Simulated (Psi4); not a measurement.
ClIn, triplet, geometry from GFN2-xTB (such geometries of metal compounds can be far from the true shape) (the spin is typed, not shown lowest) (all electrons, no relativity).

Psi4 was given this input:
```
memory 2 GB

molecule {
0 3
  In   -0.00000000   -0.00000000   -0.63631162
  Cl    0.00000000    0.00000000    1.83407468
}

set basis sto-3g
set reference uks
set scf_type pk

energy('b3lyp')
print_variables()
```

Task: Estimate the number of basis functions that B3LYP/STO-3G in Psi4 returns for this input.

Result: 36

Task: Estimate the dipole moment that B3LYP/STO-3G returns for this input.

Result: 4.27 D

Task: Predict the nuclear repulsion energy from B3LYP/STO-3G.

Result: 178.4355 Eh

Task: What total energy does B3LYP/STO-3G give?

Result: -6139.9480 Eh

These values belong to the state on which the SCF converged, which isn't shown to be the lowest.
